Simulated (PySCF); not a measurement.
## Ionisation energy of Po²⁺ by level of theory

Po²⁺ [Xe] 4f14 5d10 6s2 6p2 (3P) → Po³⁺ [Xe] 4f14 5d10 6s2 6p1 (2P), as a difference of total energies. Computed with PySCF 2.14 in aug-cc-pVTZ-PP with ECP60MDF, with scalar relativity through the core potential. Correlated levels: valence: 5s2 5p6 5d10 frozen. The calculations carry no spin-orbit coupling.

```tsv
method	ionisation energy (eV)
UHF	25.601
MP2 (valence)	25.877
SCS-MP2 (valence)	25.821
CCSD (valence)	25.915
CCSD(T) (valence)	25.927
```

Problem. How much does correlation contribute at CCSD(T) (valence)?

Solution. 25.927 − (25.601) = 0.326 eV, measured against UHF.

Spin-orbit coupling is strong in these open shells (close to jj coupling). The scalar numbers leave it out and a first-order estimate fails, so it can dominate the gap to the real levels.

Errors of the correlated levels include the incompleteness of this basis and the frozen core.

For comparison: 27.3 ± 0.7 eV (semi-empirical (NIST evaluation); NIST Atomic Spectra Database, ionization energies).
